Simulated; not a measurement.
Species: the beryllium ion Be3+. Configuration: 1s0.75 2p0.25 (fractional occupations, a model configuration).

Method: scalar-relativistic Kohn-Sham, PBE, spin-polarised, spherical densities, finite nucleus; open shells are filled with parallel spins first; Fermi nuclear charge, rms radius 2.519 fm; computed with a radial shooting solver on a logarithmic mesh with Libxc functionals.

Energy parts (hartree):
part                     energy
total                  -6.54068
kinetic                 6.53907
electron-nucleus      -13.03617
Hartree                 0.89733
exchange-correlation   -0.94091

Orbitals (lengths in bohr, moments of r in powers of bohr):
| orbital | occ. | eigenvalue (hartree) | <1/r> |
|---|---|---|---|
| 1s up | 0.75 | -7.36171 | 4.039 |
| 2s up | 0 | -1.57071 | 0.9291 |
| 2p up | 0.25 | -1.49855 | 0.9196 |

The highest occupied level is 2p up at -40.778 eV. The configuration is held as typed, so some empty levels lie below it. The density falls to 0.001 e/bohr^3 at r = 2.14 bohr.

The run behind this needed 0.1 s of wall time on one thread of Intel Xeon Platinum 8259CL. The host was shared with other jobs, which can slow a run.
